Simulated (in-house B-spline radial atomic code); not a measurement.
The outermost shell (largest non-relativistic mean radius) with and without relativity; Dirac values are averaged over j. Computed with an all-electron radial atomic-structure program (B-spline basis): non-relativistic Hartree-Fock and Dirac-Hartree-Fock, averages of the configuration (point nuclei without relativity, finite nuclei with it).

For ions that NIST doesn't list, the configuration is carried over from the isoelectronic series.

```
 ion           configuration  outermost shell  radius non-relativistic (bohr)  radius Dirac (bohr)  radius change (%)  level non-relativistic (eV)  level Dirac (eV)  spin-orbit splitting (eV)
Sb3+           [Kr] 4d10 5s2               5s                          2.1441               2.0705            -3.4317                      -40.350           -41.895                          -
Te3+       [Kr] 4d10 5s2 5p1               5p                          2.2848               2.2587            -1.1422                      -35.990           -36.245                     1.1491
Sm3+                [Xe] 4f5               5p                          1.6298               1.5945            -2.1695                      -55.089           -56.225                     4.1548
Ho3+               [Xe] 4f10               5p                          1.5113               1.4662            -2.9896                      -59.390           -61.268                     5.8103
Os3+           [Xe] 4f14 5d5               5d                          1.5757               1.6001             1.5476                      -42.185           -40.901                      1.195
Rn3+  [Xe] 4f14 5d10 6s2 6p3               6p                          2.2465               2.1667            -3.5522                      -38.352           -39.422                     4.9909
Ra3+  [Xe] 4f14 5d10 6s2 6p5               6p                          2.0679                1.994            -3.5711                      -43.129           -44.402                     6.7238
Cf3+                [Rn] 5f9               6p                          1.7065               1.5882            -6.9278                      -53.903           -59.153                     15.262
Db3+           [Rn] 5f14 6d2               6d                          2.0028               2.0719             3.4544                      -33.825           -31.835                     1.1928
Fl3+      [Rn] 5f14 6d10 7s1               7s                          2.6534               2.0443            -22.954                      -32.616           -45.114                          -
Mc3+      [Rn] 5f14 6d10 7s2               7s                          2.5488                1.974            -22.551                      -34.302           -47.188                          -
Ts3+  [Rn] 5f14 6d10 7s2 7p2               7p                           2.617               2.4158            -7.6884                      -32.758           -35.476                     11.444
```

Timing: 24 timed runs behind this needed 0.06 to 2.4 s of wall time each (median 0.79 s), on one thread (processor not recorded).
